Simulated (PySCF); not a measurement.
TiCl2O, SMILES [Cl][Ti]([Cl])=[O], multiplicity 1. Heavy atoms are numbered as in [Ti:1]([Cl:2])([Cl:3])=[O:4].

Geometry optimised at ωB97X-D3(BJ)/def2-SVP. The spin state was assumed, not searched. The isomer is the one that the SMILES or the coordinates give; other isomers of the formula were not compared.

Calculation: r2SCAN/def2-TZVPD in PySCF.

Mulliken values depend strongly on the basis, most of all with diffuse functions as here. ESP charges are fitted to the potential on shells at 1.4 to 2.0 van der Waals radii. Atomic charges (e), one atom of each kind:

```csv
atom,meta-Löwdin,IAO,ESP fit,Mulliken
Ti1,1.26,1.29,1.00,1.51
Cl2,-0.43,-0.44,-0.29,-0.45
O4,-0.41,-0.42,-0.43,-0.62
```
